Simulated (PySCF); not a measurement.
Q: What does the GFN2-xTB structure of `CCc1ccc(F)o1` look like in three dimensions?

A: 
```xyz
15
C6H7FO angstrom
C     -2.001    0.330    1.014
C     -1.174    0.781   -0.193
C      0.184    0.168   -0.177
C      0.683   -0.957   -0.759
C      2.042   -1.067   -0.355
C      2.242    0.008    0.444
F      3.324    0.415    1.099
O      1.149    0.766    0.571
H     -1.506    0.616    1.938
H     -2.123   -0.750    1.006
H     -2.984    0.794    0.990
H     -1.678    0.491   -1.116
H     -1.070    1.867   -0.176
H      0.156   -1.632   -1.401
H      2.751   -1.822   -0.619
```

Any rigid rotation of these coordinates is as good. Atoms count from 1 in this order. The 5-membered ring C3–C4–C5–C6–O8 has internal angles of 104.3° to 112.7° (sum 540°, against 540° for a flat polygon); it is planar, 0.00 Å rms from its mean plane, widest ring torsion 0°. O8 (furan-type oxygen) is bent (angle 106.2°). The C–C distances run from 1.354 Å (C5–C6, aromatic) to 1.531 Å (C1–C2, drawn single), a spread of 0.177 Å. The C–O distances run from 1.336 Å (C6–O8, aromatic) to 1.360 Å (C3–O8, aromatic), a spread of 0.024 Å.

Bonds between heavy atoms (Å): C1–C2 1.531, C2–C3 1.489, C3–C4 1.361, C4–C5 1.422, C5–C6 1.354, C6–F7 1.329, C6–O8 1.336, C3–O8 1.360.

Structure optimised with GFN2-xTB, isolated species.

Point group: C1 (no symmetry element, even within 0.4 Å). GFN2-xTB frequencies: not computed here. The numbers are those of one conformer (C1–C2–C3–C4 94°).

Timing: the TDDFT wB97X-D/def2-SVPD run behind this (15 atoms in its input) took 96 s of wall time on one thread of Intel Xeon at 2.7 GHz, with a peak memory of 0.92 GiB. The host was shared, so the time is rough.
